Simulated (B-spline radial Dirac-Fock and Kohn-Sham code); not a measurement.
**Conversion-electron coefficients: Ra, 285 keV**

Z = 88 (radium), transition energy 285 keV. Calculated with an atomic code on a B-spline grid, using a Dirac-Hartree-Slater potential of the neutral atom with a Latter tail (no hole, which puts coefficients of high multipoles low close above an edge), finite nucleus with surface currents. Subshells that would emit electrons below 1 keV are left out.

The run's input, task.json:

```json
{"items": [{
  "Z": 88,
  "q": 0,
  "cfg": [[1, 0, 2], [2, 0, 2], [2, 1, 6], [3, 0, 2], [3, 1, 6], [3, 2, 10], [4, 0, 2], [4, 1, 6], [4, 2, 10], [4, 3, 14], [5, 0, 2], [5, 1, 6], [5, 2, 10], [6, 0, 2], [6, 1, 6], [7, 0, 2]],
  "A": 226,
  "rrms": 5.7211,
  "do": "conversion",
  "gamma": [285.0],
  "edges": {"K": 103922.0, "L1": 19237.0, "L2": 18484.0, "L3": 15444.0, "M1": 4822.0, "M2": 4490.0, "M3": 3792.0, "M4": 3248.0, "M5": 3105.0, "N1": 1208.0, "N2": 1058.0, "N3": 879.0, "N4": 636.0, "N5": 603.0, "N6": 299.0, "N7": 299.0, "O1": 254.0, "O2": 200.0, "O3": 153.0, "O4": 68.0, "O5": 68.0}
}]}
```

Launch: `python xray2_run.py task.json out`

```csv
subshell,electron energy (keV),E2,E5,M1,M2,M3
K,181.08,0.0787,1.42,0.661,2.14,5.31
L1,265.76,0.0137,2.22,0.109,0.497,1.90
L2,266.52,0.0425,20.9,0.0128,0.0770,0.409
L3,269.56,0.0185,5.57,0.000665,0.0420,0.755
M1,280.18,0.00340,0.714,0.0257,0.124,0.504
M2,280.51,0.0113,6.20,0.00340,0.0210,0.116
M3,281.21,0.00519,1.64,0.000180,0.0120,0.226
M4,281.75,6.83e-05,0.479,5.43e-06,0.000194,0.00408
M5,281.89,3.68e-05,0.227,3.61e-06,1.81e-05,0.00109
N1,283.79,0.000926,0.207,0.00690,0.0337,0.139
N2,283.94,0.00302,1.70,0.000908,0.00566,0.0314
N3,284.12,0.00138,0.444,4.76e-05,0.00323,0.0612
N4,284.36,2.02e-05,0.146,1.60e-06,5.80e-05,0.00123
N5,284.40,1.07e-05,0.0687,1.06e-06,5.32e-06,0.000328
N6,284.70,3.93e-08,0.000208,4.09e-09,2.74e-08,8.05e-07
N7,284.70,4.52e-08,0.000188,4.73e-09,1.96e-08,9.93e-08
total,,0.180,42.6,0.822,2.97,9.53
```

Q: For a pure M1 transition, what fraction of decays emits a photon?

A: 1/(1 + α) = 0.549 with the total α = 0.822; the total includes the outer subshells that are not listed.
